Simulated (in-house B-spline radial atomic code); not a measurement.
Configurations of Lr IX (Lr8+), with energies counted from [Rn] 5f9. Method: Dirac-Hartree-Fock, average of configuration, Fermi nucleus of rms radius 5.94651 fm. Calculated with a radial B-spline atomic code at the basis-set limit. Energies include first-order Breit, QED and recoil terms.

Occupations are held fixed; configurations that lie above the ionisation limit could autoionise.

```
                  configuration  E - E(ref) (eV)  highest orbital  its <r> (bohr)
    [Xe] 4f14 5d10 5f10 6s2 6p5           7.4579            6p3/2           1.364
 [Xe] 4f14 5d10 5f9 6s2 6p5 6d1           48.653            6d5/2            1.66
 [Xe] 4f14 5d10 5f9 5g1 6s2 6p5           102.23            5g7/2           2.616
 [Xe] 4f14 5d10 5f9 6s2 6p5 8d1            112.2            8d5/2           4.799
                   [Rn] 5f8 7g1           120.74            7g7/2           6.113
 [Xe] 4f14 5d10 5f9 6s2 6p5 9d1           122.78            9d5/2           6.821
[Xe] 4f14 5d10 5f9 6s2 6p5 10s1           123.62           10s1/2           7.315
 [Xe] 4f14 5d10 5f9 6s2 6p5 8g1           130.22            8g7/2           8.536
  [Xe] 4f14 5d9 5f9 6s2 6p6 7p1           234.44            7p3/2           2.572
```

Problem. Order these further configurations by energy, lowest first.
A. [Xe] 4f14 5d9 5f9 6s2 6p6 7s1
B. [Rn] 5f8 8d1
C. [Rn] 5f8 7s1
D. [Xe] 4f14 5d9 5f9 6s2 6p6 10g1
E. [Rn] 5f8 6d1

Solution. E (43.606 eV), C (56.421 eV), B (108.5 eV), A (219.1 eV), D (296.23 eV).

Problem. How far above the reference does [Rn] 5f8 10d1 lie?

Solution. 125.74 eV; its least bound orbital is 10d5/2 with <r> = 9.146 bohr.

Problem. How far above the reference does [Rn] 5f8 5g1 lie?

Solution. 98.447 eV; its least bound orbital is 5g7/2 with <r> = 2.573 bohr.

Problem. How far above the reference does [Rn] 5f8 10s1 lie?

Solution. 120.02 eV; its least bound orbital is 10s1/2 with <r> = 7.293 bohr.

Timing: 19 timed runs behind this took 1.6 to 2.5 s of wall time each (median 1.9 s), on one thread (processor not recorded).
